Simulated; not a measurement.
Reactions of CH9NO2Si2 (`CN([SiH3])[SiH](O)O`).

Gas-phase electronic energies from the program, PBE0-D4/def2-TZVP geometries. CCSD(T)/CBS adds triple-zeta CCSD(T) − MP2 to the extrapolated MP2 energy (def2 sets, frozen cores). This one scheme is used for every species, atoms too. DFT in def2-TZVPP. Open shells (•) are unrestricted, without spin–orbit coupling. Spin–orbit coupling would lower the free atoms: a little for C, O, Si. For Br outer-core shells are correlated without core-valence functions, so the limit isn't a true one: a few kJ/mol of doubt a bond, and 10 to 20 or more in all where bonds break to atoms. Scalar relativity is left out up to krypton. Each species was taken in one conformer, which may not be the lowest.

| reaction | ωB97X-V (kJ/mol) | PBE-D4 (kJ/mol) | HF/CBS(def2) (kJ/mol) | CCSD(T)/CBS(def2) (kJ/mol) |
| --- | --- | --- | --- | --- |
| `CN([SiH3])[SiH](O)O` → `CN[SiH](O)O` + `[SiH2]` | 293 | 282 | 264 | 285 |
| `CN([SiH3])[SiH](O)O` + H₂ → SiH₄ + `CN[SiH](O)O` | 24 | 25 | 3 | 29 |
| `CN([SiH3])[SiH](O)O` → C• + 9 H• + N• + 2 O• + 2 Si• | 5522 | 5530 | 3983 | 5519 |
| `CN([SiH3])[SiH](O)O` + HBr → `O[SiH](O)Br` + `CN[SiH3]` | -30 | -34 | -41 | -28 |
| `CN([SiH3])[SiH](O)O` + `[SiH3]N[SiH](Cl)Cl` → `O[SiH](O)N[SiH](Cl)Cl` + `CN([SiH3])[SiH3]` | -3 | -2 | -4 | -3 |
| `CN([SiH3])[SiH](O)O` → `C[SiH](O)N[SiH2]O` | -85 | -86 | -83 | -87 |
| `CN([SiH3])[SiH](O)O` + `O[SiH](O)F` → `O[SiH](O)O[SiH](O)F` + `CN[SiH3]` | -62 | -54 | -83 | -60 |
| `CN([SiH3])[SiH](O)O` → `CN[SiH3]` + `O[Si]O` | 214 | 192 | 203 | 212 |
| `CN([SiH3])[SiH](O)O` + `NC([SiH3])S` → `NC([SiH3])S[SiH3]` + `CN[SiH](O)O` | -9 | -23 | -6 | -9 |
| `CN([SiH3])[SiH](O)O` + H₂ → `CN([SiH3])[SiH2]O` + H₂O | 96 | 91 | 90 | 95 |

Largest T1 diagnostic: 0.015, for `O[Si]O`.

Wall times of runs on species here (2 to 15 atoms): PBE-D4/def2-TZVPP single point (19 runs), 0.1 to 9.5 s each on 2 to 4 threads, plus one NVIDIA H100 GPU for 6 of the runs; PBE0-D4/def2-TZVP relaxation (19 runs), 0.15 s to 1.9 min each on 2 to 4 threads, plus one NVIDIA H100 GPU for 6 of the runs. They ran on various AMD EPYC, Arm Neoverse and Intel Xeon processors (where recorded). Some hosts and some GPUs were shared with other jobs. The program was a development build.
